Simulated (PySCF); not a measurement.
From one molecule to another.

First species: SnClH3.
Bonds: Sn1–Cl2. Hydrogens: H3, H4, H5 on Sn1.

Second species: C₈H₁₂.
Bonds: C1–C2 (double), C2–C3, C3–C4 (double), C3–C5, C5–C6, C6–C7, C7–C8, C5–C8. Hydrogens: H9, H10 on C1; H11 on C2; H12, H13 on C4; H14 on C5; H15, H16 on C6; H17, H18 on C7; H19, H20 on C8.

Levels: wB97X-D/def2-SVPD for dipole moment, HOMO energy, LUMO energy, HOMO–LUMO gap and static isotropic polarisability; TDDFT wB97X-D/def2-SVPD for lowest singlet excitation; TDA wB97X-D/def2-SVPD for lowest triplet excitation (Tamm–Dancoff); ΔSCF wB97X-D/def2-SVPD for vertical ionisation energy; PBE0-D3(BJ)/def2-SVP for rotational constant A and rotational constant C. Geometries: PBE0-D3(BJ)/def2-SVP. All species are isolated and taken at one optimised geometry (atoms past krypton carry core potentials, spin–orbit coupling is left out); the electronic structure was computed with PySCF and density fitting.

Dipoles, sizes and rotational constants follow the conformer. The torsions of the flexible species, by atom-mapped SMILES:
- `[CH2:1]=[CH:2][C:3](=[CH2:4])[CH:5]1[CH2:6][CH2:7][CH2:8]1`: C1–C2–C3–C4 -177°, C2–C3–C5–C6 69°

Which of the two has the higher LUMO energy, and by how much?

The second: 0.94 eV against 0.52 eV, a difference of 0.42 eV.

Which of the two has the higher dipole moment, and by how much?

The first: 2.74 D against 0.35 D, a difference of 2.39 D.

Which of the two has the higher static isotropic polarisability, and by how much?

The second: 96.4 au against 55.2 au, a difference of 41.2 au.

Which has the higher S1 energy?

The first: 6.36 eV against 5.80 eV, a difference of 0.56 eV.

Which has the higher HOMO–LUMO gap?

The first: 11.05 eV against 9.38 eV, a difference of 1.67 eV.

Which has the higher rotational constant C?

The first: 3.204 GHz against 1.156 GHz, a difference of 2.048 GHz.

Which of the two has the higher T1 energy, and by how much?

The first: 5.93 eV against 3.32 eV, a difference of 2.61 eV.

Which has the higher rotational constant A?

The first: 62.229 GHz against 3.352 GHz, a difference of 58.877 GHz.

On the first: No computed singlet falls in the visible range (750 to 380 nm, 1.65 to 3.26 eV); S1 lies 3.10 eV above its blue end. In wavenumbers S1 is 51300 cm⁻¹ (1 eV = 8065.54 cm⁻¹). Atoms past krypton carry effective core potentials; spin–orbit coupling is left out.

On the second: A dipole of 0.35 D is allowed in C1, and pure rotational transitions are dipole-allowed. In wavenumbers S1 is 46800 cm⁻¹ (1 eV = 8065.54 cm⁻¹).

Wall time of the runs with 5 to 20 atoms in the input: PBE0-D3(BJ)/def2-SVP geometry optimisation (2 runs), 7.2 s to 2.2 min each; TDDFT wB97X-D/def2-SVPD (2 runs), 8.5 s to 2.2 min each. They ran on one thread of Arm Neoverse V1 (where recorded). Each time covers all that its run computed. Some hosts were shared, so the times are rough.
